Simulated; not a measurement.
Coulomb parameter of the 5f shell of the uranium ion U2+ in the model configuration [Rn] 5f2 6d2, as a second difference U = [E(n + 0.5) + E(n - 0.5) - 2 E(n)] / (0.5)^2 with all orbitals relaxed. "Bare": the charge of the atom changes with n. "Screened": the 6d shell takes up the change at fixed total charge, which measures U(5f,5f) + U(6d,6d) - 2 U(5f,6d). All-electron calculation, scalar-relativistic Kohn-Sham, BLYP, spin-unpolarised, spherical densities, point nucleus. Program: a radial shooting solver on a logarithmic mesh with Libxc functionals.

start: configuration [Rn] 5f2 6d2; E - E(n) (eV) 0.000
bare +0.5: configuration [Rn] 5f2.5 6d2; E - E(n) (eV) -8.234
bare -0.5: configuration [Rn] 5f1.5 6d2; E - E(n) (eV) 11.353
screened +0.5: configuration [Rn] 5f2.5 6d1.5; E - E(n) (eV) -1.828
screened -0.5: configuration [Rn] 5f1.5 6d2.5; E - E(n) (eV) 2.399

U(bare) = 12.476 eV, U(screened by 6d) = 2.286 eV, against the Slater integral F0(5f,5f) = 17.977 eV with frozen orbitals.

Cost: 5 timed runs behind this needed 0.19 to 0.2 s of wall time each (median 0.19 s), on one thread of Arm Neoverse V2. The hosts were shared with other jobs.
